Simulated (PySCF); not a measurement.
# Pa⁷⁷⁺ (protactinium, charge +77) across methods

[Ne] 3s2 3p2, high-spin 3P determinant. All numbers are calculated (PySCF 2.14, the non-relativistic Hamiltonian (point nucleus), in an even-tempered Gaussian basis (18 s from 27 bohr⁻², ratio 2.2; 12 p from 35 bohr⁻², ratio 2.2; 5 d from 130 bohr⁻², ratio 2.4; 4 f from 200 bohr⁻², ratio 2.4; 4 g from 290 bohr⁻², ratio 2.4)).

```json
{"method": "PBE0", "E (hartree)": "-17271.56", "mean ε 3s α (eV)": "-9983.3", "mean ε 3s β (eV)": "-9943.9", "mean ε 3p α (eV)": "-9803.6", "Σ⟨r²⟩ (bohr²)": "0.1463", "⟨S²⟩": "2.000"}
{"method": "LDA", "E (hartree)": "-17261.12", "mean ε 3s α (eV)": "-9956.4", "mean ε 3s β (eV)": "-9928.0", "mean ε 3p α (eV)": "-9782.0", "Σ⟨r²⟩ (bohr²)": "0.1464", "⟨S²⟩": "2.000"}
{"method": "PBE", "E (hartree)": "-17271.36", "mean ε 3s α (eV)": "-9960.9", "mean ε 3s β (eV)": "-9930.2", "mean ε 3p α (eV)": "-9785.3", "Σ⟨r²⟩ (bohr²)": "0.1463", "⟨S²⟩": "2.000"}
{"method": "r2SCAN", "E (hartree)": "-17271.97", "mean ε 3s α (eV)": "-9970.1", "mean ε 3s β (eV)": "-9930.8", "mean ε 3p α (eV)": "-9790.5", "Σ⟨r²⟩ (bohr²)": "0.1464", "⟨S²⟩": "2.000"}
{"method": "B97-3", "E (hartree)": "-17271.28", "mean ε 3s α (eV)": "-9985.2", "mean ε 3s β (eV)": "-9945.7", "mean ε 3p α (eV)": "-9804.6", "Σ⟨r²⟩ (bohr²)": "0.1463", "⟨S²⟩": "2.000"}
{"method": "UHF", "E (hartree)": "-17271.54189", "mean ε 3s α (eV)": "-10048.9", "mean ε 3s β (eV)": "-9982.8", "mean ε 3p α (eV)": "-9857.0", "Σ⟨r²⟩ (bohr²)": "0.1464", "⟨S²⟩": "2.000"}
```

Estimate the same row for B3LYP.

E (hartree) = -17271.72; mean ε 3s α (eV) = -9979.0; mean ε 3s β (eV) = -9941.6; mean ε 3p α (eV) = -9800.5; Σ⟨r²⟩ (bohr²) = 0.1463; ⟨S²⟩ = 2.000.

A non-relativistic calculation at this Z misses sizeable relativistic shifts. Spin-orbit coupling is strong in this species (close to jj coupling), so the high-spin LS determinant is a model state, not a physical level.

Time and hardware: 7 timed runs behind this took 1.1 to 20 s of wall time each (median 3.8 s), on one thread of Arm Neoverse N1. The hosts were shared, so the times are rough. Work shared with other runs, such as the integrals, isn't counted.
